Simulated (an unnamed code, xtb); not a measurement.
Molecule: Bi2, charge 0, multiplicity 1. SMILES: [Bi]#[Bi]

Atoms: Bi1, Bi2. Bonds: Bi1-Bi2.

Optimised bond lengths (Å) and angles (degrees) at several levels: GFN1-xTB with xtb; GFN2-xTB with xtb; HF/def2-TZVP with the unnamed code; SVWN5/def2-TZVP with the unnamed code; PBE/def2-TZVP with the unnamed code; r2SCAN/def2-TZVP with the unnamed code; B3LYP-D3(BJ)/def2-TZVP with the unnamed code.

```csv
coordinate,GFN1-xTB,GFN2-xTB,HF/def2-TZVP,SVWN5/def2-TZVP,PBE/def2-TZVP,r2SCAN/def2-TZVP,B3LYP-D3(BJ)/def2-TZVP
Bi1-Bi2,2.669,2.661,2.575,2.613,?,2.625,2.639
```

### Question
Complete the blanks.

### Answer

- Bi1-Bi2, PBE/def2-TZVP: 2.652
